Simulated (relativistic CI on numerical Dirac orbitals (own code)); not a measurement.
Radial parameters of Rf92+

These numbers are calculated, not measured: Dirac-Coulomb-Breit CI, orbitals from a KLI potential per configuration, model QED, unscaled Slater integrals (own radial code, finite nucleus).

Slater integrals F^k, G^k are unscaled and averaged over j, outside the closed core [Ne]; ζ comes from projecting the Hamiltonian with its Breit term on Σ l·s of the shell.

- 3s.3p: G^1(3s,3p) = 1.0573e+06, ζ(3p) = 1.0882e+07 cm⁻¹; <r>(3s) = 0.1135, <r^2>(3s) = 0.01489, <r>(3p) = 0.1163, <r^2>(3p) = 0.01588 (bohr units).
- 3p2: F^2(3p,3p) = 810930, ζ(3p) = 1.0884e+07 cm⁻¹; <r>(3p) = 0.1164, <r^2>(3p) = 0.01589 (bohr units).
- 3s.3d: G^2(3s,3d) = 721140, ζ(3d) = 1.2768e+06 cm⁻¹; <r>(3s) = 0.1135, <r^2>(3s) = 0.01489, <r>(3d) = 0.106, <r^2>(3d) = 0.01296 (bohr units).

Averages of the first 10 configurations, taken without configuration mixing, which lowers the lowest level and can move excited configurations by several eV; other configurations of the list can lie among them:

| Configuration | Parity | States | Average energy above the lowest level (eV) |
| --- | --- | --- | --- |
| 3s2 | even | 1 | 4.8 |
| 3s.3p | odd | 12 | 1619.6 |
| 3p2 | even | 15 | 3271.8 |
| 3s.3d | even | 20 | 2845.4 |
| 3d2 | even | 45 | 5705.1 |
| 3p.3d | odd | 60 | 4481.5 |
| 3p.4s | odd | 12 | 9303.7 |
| 3s.4s | even | 4 | 7660.3 |
| 3d.4s | even | 20 | 10511.8 |
| 3s.4p | odd | 12 | 8329.9 |

The run behind this took 0.95 s of wall time on one thread (processor not recorded).
